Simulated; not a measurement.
The same path of CH2BOS (6 atoms, charge 0, multiplicity 2) was run twice with different band settings. Lost on the way: S4–H6. Made: B2–S4, C3–H6.

These are results of UKS PBE-D4/def2-SVP, not measurements.

Relaxed end points:

```xyz
6
Properties=species:S:1:pos:R:3
O 0.286 -0.734 -2.007
B 0.154 -0.426 -0.711
C 0.024 -0.127 0.619
S -0.066 -0.011 2.259
H 0.094 0.001 -2.618
H -0.492 1.296 2.458
```

```xyz
6
Properties=species:S:1:pos:R:3
O 0.049 -0.008 -1.645
B 0.009 -0.004 -0.296
C -0.233 0.615 0.987
S 0.325 -1.082 1.205
H 0.343 -0.857 -2.018
H -0.494 1.336 1.767
```

Common settings: movable images 9; climbing image yes; optimiser quadratic models (default); start path through a guess of the saddle point; force threshold 0.03 eV/Å; iteration limit 60; end points relaxed.

| run | spring |
| --- | --- |
| 1 | 5.0 eV/Å² |
| 2 | 20.0 eV/Å² |

(1) What does each run give, and how far can it be trusted?

Answers

(1) Run 1: converged after 28 iterations, highest image 1.194 eV above the first end. The profile has 2 maxima (images 2, 9) with wells between them (image 7): this band takes more than one step, which may be the mechanism or a detour left from its start path. A vibrational analysis at the climbing image gives one clearly imaginary mode, 1274i cm⁻¹: a first-order saddle point.
Run 2: converged after 27 iterations, highest image 1.194 eV above the first end. Another band between the same ends (9 images) ends at a top of the same energy, where a vibrational analysis finds 1 clearly imaginary mode.

Wall times: PBE-D4/def2-SVP relaxation (2 runs, 6 atoms), 7.4 to 21 s each; PBE-D4/def2-SVP vibrational analysis, 18 s; PBE-D4/def2-SVP path search (2 runs, 6 atoms), 3.2 to 3.3 min each. They ran on 2 threads of Intel Xeon 6975P-C (Granite Rapids). Launch command: `dft run input.yaml --threads 2 --pin off --max-ram 3072MiB --backend cpu --events-out ev --progress --plain --runs-dir out`. This isn't a like-for-like benchmark. The hosts were shared with other jobs. The program was a development build.
